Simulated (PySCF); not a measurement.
**Telling isomers of C$_{8}$H$_{14}$N$_{2}$ apart by NMR**

PySCF 2.14.0 with density-fitted response routines calculation with structure optimised with GFN2-xTB and σ from GIAO-PBE0/pcSseg-1; averaged over atoms made equivalent by symmetry, fast rotation or ring inversion, isolated molecule, non-relativistic, a single conformation.

Referencing at the same level of theory: ¹H (σref 31.72), ¹³C (σref 186.93) against TMS. Where no couplings were computed, multiplicities follow the n + 1 count of equivalent neighbours, and m marks all less simple cases (inequivalent or close neighbours, rings, F or P nearby). Shifts are as computed. Against solution values, carbons near 30 ppm lie about +3 ppm off and those near 130 ppm about +5 ppm. Of 1211 compounds with measured shifts, 218 miss one by over three times the rms of a fit or turn the order of signals round; such compounds aren't used in these exercises.

(1) Tabulate the signals of `C=C/C(C)=N\N=C(/C)CC`, `Cc1cnn(C(C)(C)C)c1`, `C#CCN(C)/N=C(\C)CC` and their relative energies.

(2) What is the quickest way to tell C=C/C(C)=N\N=C(/C)CC from C#CCN(C)/N=C(\C)CC?

(3) What is the quickest way to tell C=C/C(C)=N\N=C(/C)CC from Cc1cnn(C(C)(C)C)c1?

(4) What is the quickest way to tell Cc1cnn(C(C)(C)C)c1 from C#CCN(C)/N=C(\C)CC?

Answers

(1) 
| SMILES | carbon types | δC | δH | E rel. (kcal/mol) |
| --- | --- | --- | --- | --- |
| C=C/C(C)=N\N=C(/C)CC | 2×C 1×CH 2×CH2 3×CH3 | 139.9, 135.6, 134.5, 123.7, 38.3, 22.0, 16.8, 15.4 | 6.48 (m, 1H), 5.58 (m, 1H), 5.53 (m, 1H), 2.36 (q, 2H), 2.14 (s, 3H), 1.68 (s, 3H), 1.18 (t, 3H) | 40.1 |
| Cc1cnn(C(C)(C)C)c1 | 2×C 2×CH 4×CH3 | 140.2, 128.4, 123.7, 56.8, 32.5, 11.6 | 7.36 (m, 1H), 7.32 (m, 1H), 2.30 (s, 3H), 1.53 (s, 9H) | 0.0 |
| C#CCN(C)/N=C(\C)CC | 2×C 1×CH 2×CH2 3×CH3 | 136.0, 85.5, 81.9, 49.3, 42.6, 42.5, 15.9, 15.6 | 4.02 (d, 2H), 3.24 (s, 3H), 2.16 (s, 3H), 2.10 (q, 2H), 1.90 (t, 1H), 1.10 (t, 3H) | 80.0 |

Energies are electronic energies at PBE0/pcSseg-1 on these geometries, without zero-point or thermal terms, each for the one conformer computed, which needn't be the lowest.

(2) Both give the same number of carbon signals, with the same numbers of each carbon type, so the positions decide. The first has a terminal =CH2 carbon at 123.7 ppm, the second a terminal alkyne carbon (CH) at 81.9 ppm. Their most deshielded carbons lie at 139.9 and 136.0 ppm. In the proton spectra the most deshielded non-exchanging signals are 6.48 (m, 1H) and 4.02 (d, 2H).

(3) Count the carbon signals: 8 against 6. The first has a terminal =CH2 carbon at 123.7 ppm, the second a fully substituted sp3 carbon bonded to N (C) at 56.8 ppm. Their most deshielded carbons lie at 139.9 and 140.2 ppm. In the proton spectra the most deshielded non-exchanging signals are 6.48 (m, 1H) and 7.36 (m, 1H).

(4) Count the carbon signals: 6 against 8. The first has an aromatic CH next to a ring nitrogen at 140.2 ppm, the second an sp3 CH2 at 42.6 ppm. Their most deshielded carbons lie at 140.2 and 136.0 ppm. In the proton spectra the most deshielded non-exchanging signals are 7.36 (m, 1H) and 4.02 (d, 2H).

Cost: 3 timed runs behind this (PBE0/pcSseg-1 NMR shielding; inputs of 24 atoms) took 64 s to 1.7 min of wall time each, on one thread of Arm Neoverse V1 (where recorded). Some hosts were shared with other jobs, which can slow a run.
